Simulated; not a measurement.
Molecule: C$_{4}$H$_{12}$Zr, net charge 0, singlet state. SMILES: [CH3][Zr]([CH3])([CH3])[CH3]
Structure (B3LYP-D3(BJ)/def2-TZVP minimum search):
```xyz
17

Zr     0.0000     0.0000     0.0000
C      1.5482     0.9889    -1.2650
H      1.5112     0.6211    -2.2969
H      2.5562     0.7978    -0.8789
H      1.4025     2.0751    -1.2928
C      0.9940    -1.1092     1.6604
H      0.6797    -0.7247     2.6376
H      2.0847    -1.0176     1.6013
H      0.7469    -2.1766     1.6271
C     -1.1783    -1.4261    -1.2461
H     -2.2435    -1.1674    -1.2442
H     -1.0838    -2.4519    -0.8713
H     -0.8355    -1.4189    -2.2873
C     -1.3638     1.5464     0.8507
H     -1.0758     2.5521     0.5233
H     -1.3426     1.5338     1.9466
H     -2.4001     1.3774     0.5355
```

Quantity: atomisation energy (electronic, to ground-state atoms), in kcal/mol. Valence correlation only, unless marked. UHF or UKS for open shells. Spin-orbit coupling is left out. Frozen are the shells of the preceding noble gas and the d and f shells that filled before the atom's block. Past Kr the def2 sets carry scalar-relativistic core potentials. STO-3G rows are all-electron and non-relativistic. The coupled-cluster limit lacks core correlation, which all-electron functionals hold. CBS marks a two-point X^-3 extrapolation of the correlation energy; Hartree-Fock from the larger set.

```json
[
 {"level": "HF/def2-SVPD", "program": "unnamed code", "atomisation energy (kcal/mol)": "1154.4", "minus last row": "-355.4"},
 {"level": "BLYP-D3(BJ)/def2-TZVPD", "program": "unnamed code + dftd3", "atomisation energy (kcal/mol)": "1515.4", "minus last row": "5.6"},
 {"level": "BLYP-D4/def2-TZVPD", "program": "unnamed code + dftd4", "atomisation energy (kcal/mol)": "1513.6", "minus last row": "3.8"},
 {"level": "revPBE-D4/def2-TZVPD", "program": "unnamed code + dftd4", "atomisation energy (kcal/mol)": "1509.9", "minus last row": "0.1"},
 {"level": "PBE0/STO-3G", "program": "unnamed code", "atomisation energy (kcal/mol)": "1893.4", "minus last row": "383.6"},
 {"level": "PBE0-D3(BJ)/def2-TZVPD", "program": "unnamed code + dftd3", "atomisation energy (kcal/mol)": "1520.7", "minus last row": "10.9"},
 {"level": "r2SCANh/def2-TZVPD", "program": "unnamed code", "atomisation energy (kcal/mol)": "1513.3", "minus last row": "3.5"},
 {"level": "HSE06/def2-TZVPD", "program": "unnamed code", "atomisation energy (kcal/mol)": "1514.8", "minus last row": "5.0"},
 {"level": "CAM-B3LYP-D4/def2-TZVPD", "program": "unnamed code + dftd4", "atomisation energy (kcal/mol)": "1519.9", "minus last row": "10.1"},
 {"level": "CAM-B3LYP/def2-TZVPD", "program": "unnamed code", "atomisation energy (kcal/mol)": "1513.3", "minus last row": "3.5"},
 {"level": "PBE-QIDH/def2-TZVPD", "program": "unnamed code", "atomisation energy (kcal/mol)": "1498.3", "minus last row": "-11.5"},
 {"level": "RPA@PBE/def2-TZVPP", "program": "unnamed code", "atomisation energy (kcal/mol)": "1428.0", "minus last row": "-81.8"},
 {"level": "SCS-MP2/def2-SVP", "program": "unnamed code", "atomisation energy (kcal/mol)": "1441.5", "minus last row": "-68.3"},
 {"level": "CCSD(T)/def2-TZVPPD", "program": "unnamed code", "atomisation energy (kcal/mol)": "1482.7", "minus last row": "-27.1"},
 {"level": "CCSD(T)/CBS(def2-TZVPPD,def2-QZVPPD)", "program": "unnamed code", "atomisation energy (kcal/mol)": "1509.8", "minus last row": "0.0"}
]
```
